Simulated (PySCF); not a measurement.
H₃OSi, charge -1, singlet, geometry from GFN2-xTB (a state made from the parent by changing its charge) (in this run its highest filled SCF level lies above zero, so its values depend strongly on the basis, on diffuse functions most of all). Base run: PySCF with TPSS/6-31G*.

PySCF was given this input:
```python
from pyscf import gto, scf, dft

mol = gto.M(
    atom='''
O     1.11329667   -0.00428073   -0.15043225
Si   -0.40739510    0.00156647    0.05504854
H    -1.09537136    1.34344815   -0.09927575
H    -0.89761417   -0.45334084    1.41538614
H    -1.20985646   -0.87779208   -0.88333201
''',
    basis='6-31g*',
    charge=-1,
    verbose=4,
)

mf = dft.RKS(mol)
mf.xc = 'tpss'
mf.kernel()
mf.analyze()
```

The base run was repeated with changes; each row names its change, and settings that it needs were set with it.

| change | ΔE vs base (mEh) | fitting functions |
|---|---|---|
| base | 0.000 | - |
| auxbasis = def2-svp-ri | -452.6 | 152 |
| auxbasis = default (with mf = mf.density_fit()) | -0.074 | 251 |
| auxbasis = autoaux | -1.109 | 299 |
| auxbasis = cc-pvtz-ri | -13.513 | 293 |
| auxbasis = def2-universal-jkfit | -0.069 | 259 |
| auxbasis = even-tempered beta=2.0 | -0.451 | 320 |
| auxbasis = even-tempered beta=3.0 | -1.668 | 218 |
| auxbasis = cc-pvtz-jkfit | -0.039 | 290 |
| auxbasis = def2-universal-jfit | -0.204 | 133 |

A fitting set is made for a task (jfit for Coulomb, jkfit for Coulomb and exchange, ri for correlation) and for a family of orbital bases.
